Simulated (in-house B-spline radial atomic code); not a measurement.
Orbital energies and mean radii along the 86-electron series, configuration 1s2 2s2 2p6 3s2 3p6 3d10 4s2 4p6 4d10 4f14 5s2 5p6 5d10 5f5/2(6) 6s2. The effective charge is n√(-2ε), a non-relativistic measure. Computed with a B-spline radial code for spherical atoms: Dirac-Hartree-Fock, jj configuration that fills j = l - 1/2 first, finite nuclei.

For ions that NIST doesn't list, the configuration is carried over from the isoelectronic series.

| ion | Z | energy of 6s1/2 (Eh) | mean radius of 6s1/2 (bohr) | energy of 5d3/2 (Eh) | mean radius of 5d3/2 (bohr) | energy of 5s1/2 (Eh) | mean radius of 5s1/2 (bohr) | energy of 5d5/2 (Eh) | mean radius of 5d5/2 (bohr) | effective charge of 6s1/2 |
| --- | --- | --- | --- | --- | --- | --- | --- | --- | --- | --- |
| Fl28+ | 114 | -28.882 | 0.77645 | -38.571 | 0.53026 | -58.934 | 0.43319 | -36.606 | 0.55063 | 45.601 |
| Mc29+ | 115 | ? | ? | ? | ? | ? | ? | ? | ? | ? |
| Lv30+ | 116 | -32.204 | 0.74339 | -42.592 | 0.51208 | -64.715 | 0.41768 | -40.437 | 0.53232 | 48.153 |
| Ts31+ | 117 | ? | ? | ? | ? | ? | ? | ? | ? | ? |
| Og32+ | 118 | -35.723 | 0.71255 | -46.793 | 0.49512 | -70.832 | 0.40286 | -44.435 | 0.51524 | 50.715 |

Problem. Fill in the row of Mc29+.

Solution. energy of 6s1/2 (Eh): -30.519; mean radius of 6s1/2 (bohr): 0.75961; energy of 5d3/2 (Eh): -40.559; mean radius of 5d3/2 (bohr): 0.52101; energy of 5s1/2 (Eh): -61.784; mean radius of 5s1/2 (bohr): 0.42534; energy of 5d5/2 (Eh): -38.501; mean radius of 5d5/2 (bohr): 0.54131; effective charge of 6s1/2: 46.876.

Problem. Fill in the row of Ts31+.

Solution. energy of 6s1/2 (Eh): -33.938; mean radius of 6s1/2 (bohr): 0.72771; energy of 5d3/2 (Eh): -44.67; mean radius of 5d3/2 (bohr): 0.50346; energy of 5s1/2 (Eh): -67.73; mean radius of 5s1/2 (bohr): 0.41019; energy of 5d5/2 (Eh): -42.415; mean radius of 5d5/2 (bohr): 0.52363; effective charge of 6s1/2: 49.432.

Problem. How does the screening of 6s1/2 change?

Solution. Z less the effective charge goes from 68.40 at Z = 114 to 67.28 at Z = 118.

Time and hardware: 5 timed runs behind this took 0.84 to 2.3 s of wall time each (median 1.3 s), on one thread (processor not recorded).
